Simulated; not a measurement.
Pulling on the Mg1–H2 bond in FHMg (SMILES [F][MgH]) (multiplicity 1 held, fragments rigid). Energies count from the point at 1.682 Å.
Geometry at that point (charge 0, multiplicity 1):
```xyz
3

Mg     0.000     0.000    -0.644
H      0.000     0.000    -2.326
F      0.000     0.000     1.117
```

Restricted levels (R-, RO-) in cc, def2 and unpolarised 6-31G sets keep to the state of the molecule at rest. Active spaces are followed from a long bond inwards. Levels need not reach the same state.

Frozen-core correlation.

Run with an electronic-structure code. Each number belongs to the level named beside it.

R-PBE/def2-TZVPPD gives 92.87 kcal/mol for the energy at R = 5.381 Å.

**Question.** Where do these levels fall relative to PBE: R-r2SCAN/def2-TZVPPD, R-wB97X-V/def2-TZVPPD, R-MP2/def2-TZVPPD, R-CCSD(T)/def2-TZVPPD, SC-NEVPT2 on CASSCF(2,2)/def2-TZVPPD, FIC-MRCISD+Q on CASSCF(2,2)/def2-TZVPPD.

**Answer.** R-r2SCAN/def2-TZVPPD 8.02; R-wB97X-V/def2-TZVPPD 34.93; R-MP2/def2-TZVPPD 6.85; R-CCSD(T)/def2-TZVPPD -24.73; SC-NEVPT2 on CASSCF(2,2)/def2-TZVPPD -26.55; FIC-MRCISD+Q on CASSCF(2,2)/def2-TZVPPD -22.30 kcal/mol. 3 of 6 lie above PBE; the widest gap is to R-wB97X-V/def2-TZVPPD. This far along a bond-breaking curve, restricted coupled cluster ends too high or turns over, which is a failure of the method, so the R-CCSD(T) value is not the bond's true energy even where it lies near the multireference ones.

Doubts at one or more of the structures used: a restricted determinant that unrestricted orbitals would lower (R-PBE/def2-TZVPPD, R-r2SCAN/def2-TZVPPD, R-wB97X-V/def2-TZVPPD, R-MP2/def2-TZVPPD, R-CCSD(T)/def2-TZVPPD); other coupled-cluster roots lie near (R-CCSD(T)/def2-TZVPPD); T1 above 0.05 (R-CCSD(T)/def2-TZVPPD).
